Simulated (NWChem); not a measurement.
```csv
,SMILES,formula,geometry optimised at
A,[O]=[Mo]([OH])([F])=[S],MoHSO2F,PBE0/def2-SVP
B,FC=C(Cl)Cl,C2HCl2F,B3LYP/6-31G* (spherical d)
C,n1c(F)csc1,C3H2FNS,PBE0/def2-SVP
D,[Cl][Ti]([F])([Cl])[Cl],TiCl3F,PBE0/def2-SVP
```

Q: Rank by dipole moment, lowest first, as NWChem gives it at B97-D/def2-SVP; def2 core potentials past Kr. Flexible species stand in one conformer each, which need not be the lowest.

A: D (0.07 D), B (1.06 D), C (2.26 D), A (2.79 D)
